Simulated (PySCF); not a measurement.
Work out the structure from these simulated measurements.

Formula: C4H3ClNP.

| Item | Value |
| --- | --- |
| 13C NMR | chemical shifts (computed TMS as zero) by class: 178.3 (1 C), 157.9 (1 C), 157.6 (1 C), 154.0 (1 C) ppm [GIAO PBE0/pcSseg-1] |
| UV, first state | lowest singlet excitation: 3.81 eV (326 nm, f = 0.006) [TDDFT B3LYP/def2-SVPD] |
| XPS | P2p3/2 136.8, Cl2p3/2 206.4, C1s 290.7, C1s 291.6, C1s 291.7, C1s 292.0, N1s 405.0, P1s 2150.4, Cl1s 2829.0 eV [ΔSCF SCAN, pcX-2 on the ionised atom, pcseg-1 elsewhere, spin-free X2C, 2p3/2 from a spin–orbit splitting computed afterwards within the 2p shell] |
| UV, strongest line | among the 8 lowest singlet transitions: S7 at 5.83 eV (213 nm, f = 0.311) [TDDFT B3LYP/def2-SVPD] |
| NMR, other nuclei | isotropic shieldings of nuclei other than C and H, by class: -98 (1 N), 54 (1 P), 676 (1 Cl) ppm [GIAO PBE0/pcSseg-1] |
| Dipole | 1.53 D [B3LYP/def2-SVPD] |
| Rotational structure | rotational constants A, B, C: 3.669, 1.504, 1.067 GHz [GFN2-xTB] |
| Triplet | lowest triplet excitation (Tamm–Dancoff): 3.18 eV [TDA B3LYP/def2-SVPD] |
| Polarisability | 89.9 au [B3LYP/def2-SVPD] |
| 1H NMR | chemical shifts (computed TMS as zero) by class: 9.34 (1 H), 9.16 (1 H), 8.77 (1 H) ppm [GIAO PBE0/pcSseg-1] |

Electronic properties: PySCF, gas phase, density fitting. Levels stand in brackets. Geometry: GFN2-xTB; no solvent, vibrations or thermal averaging. NMR classes are plain means over equivalent atoms (diastereotopic ones count apart unless rotation or inversion swaps them), as if these changed places fast.

Task: Propose a structure and show how it fits.

Result: Numbering: `[Cl:1][c:2]1[cH:3][n:4][cH:5][cH:6][p:7]1`. 4 carbons fall into 4 classes; from least to most shielded: aromatic C–Cl carbon [C2] (178.3 ppm), aromatic CH carbon [C6] (157.9 ppm), aromatic CH next to a ring nitrogen [C3] (157.6 ppm), aromatic CH next to a ring nitrogen [C5] (154.0 ppm). Hydrogen classes from least to most shielded: 1 H on an aromatic CH next to a ring nitrogen, C3 (9.34 ppm), 1 H on an aromatic CH next to a ring nitrogen, C5 (9.16 ppm), 1 H on an aromatic CH carbon, C6 (8.77 ppm). The other shieldings belong to: -98 ppm, pyridine-type nitrogen [N4]; 54 ppm, phosphorus bonded to 2 C [P7]; 676 ppm, aryl chlorine [Cl1]. The core levels belong to: P2p3/2 136.8 eV, phosphorus bonded to 2 C [P7]; Cl2p3/2 206.4 eV, aryl chlorine [Cl1]; C1s 290.7 eV, aromatic CH carbon [C6]; C1s 291.6 eV, aromatic CH next to a ring nitrogen [C5]; C1s 291.7 eV, aromatic CH next to a ring nitrogen [C3]; C1s 292.0 eV, aromatic C–Cl carbon [C2]; N1s 405.0 eV, pyridine-type nitrogen [N4]; P1s 2150.4 eV, phosphorus bonded to 2 C [P7]; Cl1s 2829.0 eV, aryl chlorine [Cl1]. The hole state at 291.7 eV has ⟨S²⟩ = 0.82 against 0.75, so that value is less sure. The hole state at 291.6 eV has ⟨S²⟩ = 0.83 against 0.75, so that value is less sure. The optimised geometry has point group Cs and is an asymmetric top. Structure: `Clc1cnccp1`. Computed isomers that give other values at the same levels: `Clc1cpccn1` (13C chemical shifts (computed TMS as zero) by class: 165.5 (1 C), 158.0 (1 C), 157.3 (1 C), 153.0 (1 C) ppm); `Clc1ncccp1` (13C chemical shifts (computed TMS as zero) by class: 198.9 (1 C), 179.8 (1 C), 152.4 (1 C), 127.4 (1 C) ppm); `Clc1ccpcn1` (13C chemical shifts (computed TMS as zero) by class: 192.0 (1 C), 176.7 (1 C), 163.9 (1 C), 131.5 (1 C) ppm). The assignments are read from this structure; whether some other isomer fits the data as well wasn't checked.

Timing: 6 timed runs behind this (inputs of 10 atoms) took 14 s to 4.2 min of wall time each (median 47 s), on one thread of Arm Neoverse V1 (where recorded). Among them: PBE0/pcSseg-1 NMR shielding (4 runs), 14 to 50 s each; TDDFT B3LYP/def2-SVPD, 58 s. Each time covers all that its run computed. Some hosts were shared with other jobs, which can slow a run.
